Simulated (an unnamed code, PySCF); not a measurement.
B(Cl)3(OH2) (BCl3H2O), SMILES B(Cl)(Cl)Cl.O (of its parts, which are bonded in the computed structure), neutral, multiplicity 1.

Geometry: ωB97X-D3(BJ)/def2-SVP. The structure was generated by enumeration; whether it is a known compound was not checked.

Vertical ionisation energy (IE) and electron affinity (EA) in eV. Rows of orbital energies are one-electron estimates. Where ΔSCF, EOM or ADC give a negative EA the extra electron is unbound and the value depends on the basis.

| level | IE | EA |
|---|---|---|
| −ε(HOMO), −ε(LUMO), r2SCAN/def2-TZVP (PySCF) | 7.29 | 0.73 |
| −ε(HOMO), −ε(LUMO), PBE/def2-TZVP (PySCF) | 6.93 | 1.37 |
| ΔSCF, CAM-B3LYP/def2-SVPD (unnamed code), final states of multiplicity 2 and 2 | 10.83 | -0.33 |
| ΔSCF, PBE/def2-SVPD (unnamed code), final states of multiplicity 2 and 2 | 10.06 | -0.18 |

**Question.** What vertical singlet–triplet gap does ΔSCF give with CAM-B3LYP/def2-SVPD (unnamed code) and with PBE/def2-SVPD (unnamed code)? (An estimate is asked for; the answer gives what the named calculation found.)

**Answer.** 7.16 and 6.21 eV (triplet above singlet where positive).
